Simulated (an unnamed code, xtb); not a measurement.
C2H10OS2Si2: 3 structures ranked

3 gas-phase structures of C2H10OS2Si2, from a drawn sample of its isomers (lower ones may exist). Each was relaxed with GFN2-xTB; where two conformers were screened, the lower at r2SCAN-D4/def2-SVP//GFN2-xTB is listed:

A. `CS[SiH2]OCS[SiH3]`, a singlet
B. `CSCS[SiH2]O[SiH3]`, a singlet
C. `CO[SiH2]S[SiH2]SC`, a singlet

**Question.** Which do you expect lowest at r2SCAN-D4/def2-SVP//GFN2-xTB, and how would the others follow?

**Answer.** Calculated order at r2SCAN-D4/def2-SVP//GFN2-xTB: C (0.000), B (0.424), A (1.042) eV.

Energies above the lowest of each column, in eV; the last columns are at r2SCAN-D4/def2-SVP geometries:

```tsv
structure	GFN2-xTB	HF/STO-3G	r2SCAN-D4/def2-SVP//GFN2-xTB	r2SCAN-D4/def2-SVP	CCSD(T)/def2-SVP + ΔMP2/def2-TZVPP
C	0.209	0.000	0.000	0.000	0.000
B	0.000	0.744	0.424	0.336	0.186
A	0.844	0.707	1.042	1.055	1.127
```

CCSD(T)/def2-SVP + ΔMP2/def2-TZVPP puts C lowest; GFN2-xTB picks B. Flexible structures stand in one conformer each, not always the lowest. The ΔMP2 step shifts differences by up to 0.176 eV, which makes them less sure. ΔMP2 is the change of the MP2 energy from the smaller to the larger basis.

Programs: unnamed code, xtb 6.7.1.

Wall time of the runs with 17 atoms in the input: unnamed code (15 runs), 0.28 s to 1.9 min each. They ran on 4 threads of Arm Neoverse V1. Each time covers all that its run computed. The hosts were shared, so the times are rough. The unnamed code was a development build.
